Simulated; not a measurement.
`C[O][In]([Cl])[Cl]` + HBr → `C[O][In]([Cl])[Br]` + HCl at 500 K and 1 bar (ligand exchange at the In–Cl bond).

Isolated molecules relaxed with PBE0-D4/def2-TZVP; ΔE leaves out vibrations. CBS: MP2 limit from def2 TZ/QZ plus the TZ coupled-cluster correction, frozen cores. This one scheme is used for every species. def2 core potentials past Kr. For Br, In outer-core shells are correlated without core-valence functions, which leaves a few kJ/mol of doubt a bond. Scalar relativity is left out up to krypton. Each species was taken in one conformer, which may not be the lowest.

```csv
species,CCSD(T)/CBS energy (Eh),H − E (kJ/mol),S (J/(mol·K))
`C[O][In]([Cl])[Cl]`,-1224.50245,160.5,460.6
HBr,-2573.91920,30.5,213.7
`C[O][In]([Cl])[Br]`,-3338.04885,160.3,473.7
HCl,-460.38127,32.5,201.9
```

H − E and S are ideal-gas, rigid-rotor, harmonic terms from PBE0-D4/def2-TZVP, for one conformer and one mirror image of each species. 1 Eh = 2625.50 kJ/mol, R = 8.31446 J/(mol·K).

Task: By hand: ΔE, ΔH, ΔS and ΔG.

Result: ΔE = (-3338.04885) + (-460.38127) − (-1224.50245) − (-2573.91920) = -0.00847 Eh = -22.2 kJ/mol. Δ(H − E) = 160.3 + 32.5 − 160.5 − 30.5 = 1.8, so ΔH = -20.4 kJ/mol. ΔS = 473.7 + 201.9 − 460.6 − 213.7 = 1.3 J/(mol·K). ΔG = -20.4 − 500 × (1.3)/1000 = -21.0 kJ/mol.

Task: By hand: the equilibrium constant, and the temperature at which ΔG would vanish if ΔH and ΔS stayed fixed.

Result: log₁₀ K = −ΔG/(RT ln 10) = 2.2. ΔH and −TΔS have one sign here, so there is no such temperature.

The number of gas molecules stays the same, so ΔS is small and ΔH decides. A doubt of 5 kJ/mol in ΔE shifts log₁₀ K by 0.5 here. Other conformers and mirror images would add mixing entropy, several J/(mol·K) or more a flexible species. Modes under 60 cm⁻¹, often nearly free rotors, make the harmonic entropy too high. These are equilibria of isolated gas molecules and say nothing of rates. Largest T1 diagnostic: 0.015 (customary marks: 0.02 for closed shells, 0.045 for open ones).

ΔS is within the doubt of such terms, so its sign, and with it that verdict, could turn.

Wall-clock times of runs on species here (2 to 8 atoms): PBE0-D4/def2-TZVP relaxation (4 runs), 0.65 to 32 s each on 2 to 4 threads, plus one NVIDIA H100 GPU for one of the runs; PBE0-D4/def2-TZVP vibrational analysis (4 runs), 1.5 s to 2.4 min each on 2 to 4 threads, plus one NVIDIA H100 GPU for one of the runs. They ran on AMD EPYC 7R13 or Arm Neoverse V1 (where recorded). Some hosts and some GPUs were shared, and the program was a development build.
